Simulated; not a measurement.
Results of a calculation; reference values are marked as such.
Cf88+, 10 electrons, occupied as [Ne].

Code: a radial shooting solver on a logarithmic mesh with Libxc functionals. Model: scalar-relativistic Kohn-Sham, PBE, spin-polarised, spherical densities, point nucleus.

Energy parts (eV):
total: -571986.63
kinetic: 746264.53
electron-nucleus: -1344339.23
Hartree: 31546.09
exchange-correlation: -5458.02

Orbitals (lengths in bohr, moments of r in powers of bohr; <r^-3> diverges for s and p1/2; r(90%) holds 90 % of the orbital's charge):
orbital	occ.	eigenvalue (eV)	<r^-3>	r(90%)	<r^2>	<r^4>
1s	2	-145427.5	-	0.0231	0.0002165	1.371e-07
2s	2	-35098.09	-	0.0802	0.003131	0.00001716
2p	6	-30160.98	64650	0.0792	0.002878	0.00001636

The highest occupied level is 2p at -30161 eV. The density falls to 0.001 e/bohr^3 at r = 0.24 bohr.

Cost: the calculation behind this took 0.09 s (wall time) on one thread (processor not recorded).
